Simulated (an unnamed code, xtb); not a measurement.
One start, two levels: SiGeCl4, start arrangement: trans-bent.

```xyz
6

Si    -0.3593    -0.7756    -0.7925
Ge     0.3545     0.7376     0.8003
Cl    -2.0650    -1.8469    -0.0914
Cl     1.0093    -2.4047    -0.9394
Cl    -1.0719     2.4355     0.9534
Cl     2.1324     1.8541     0.0696
```
Charge 0, spin multiplicity 1.

With GFN2-xTB in xtb 6.7.1 the first stationary point (very flat minimum (lowest mode 15 cm⁻¹; its symmetry is not resolved)) lies 8.94 kcal/mol below the start; the network of the start is kept, and the end is three-dimensional, 5 bonds (4 Cl with 1 neighbour, 1 Ge with 3 neighbours, 1 Si with 3 neighbours), SMILES Cl[Si](Cl)=[Ge]([Cl])[Cl]; point group Cs.

Question: What does PBE-D3(BJ)/def2-TZVP, restricted as run in the unnamed code give from the same start?

Answer: The same connectivity: the first stationary point (minimum) lies 6.16 kcal/mol below the start; the network of the start is kept, and the end is three-dimensional, 5 bonds (4 Cl with 1 neighbour, 1 Ge with 3 neighbours, 1 Si with 3 neighbours), SMILES Cl[Si](Cl)=[Ge]([Cl])[Cl]; point group Cs.
Distances (Å): Si1–Ge2 2.530, Si1–Cl3 2.074, Si1–Cl4 2.074, Ge2–Cl5 2.197, Ge2–Cl6 2.197; angles (°): Ge2–Si1–Cl3 110.1, Ge2–Si1–Cl4 110.1, Cl3–Si1–Cl4 105.9, Si1–Ge2–Cl5 106.3, Si1–Ge2–Cl6 106.3, Cl5–Ge2–Cl6 104.0. PBE-D3(BJ): Another start of this set ends 13.1 kcal/mol lower at this level ([Cl][Ge][Si](Cl)(Cl)Cl; Cs, eclipsed as it started, with one small imaginary mode of 15.5i cm⁻¹, so not a confirmed minimum). Bonds are judged by distance (1.2 times the sum of covalent radii, 1.32 for bridging hydrogen, 1.5 where pieces are held stiffly; atoms across a flat four-ring of two O, N, S or halogen bridges, and doubly bridged s-block atoms, are not joined).
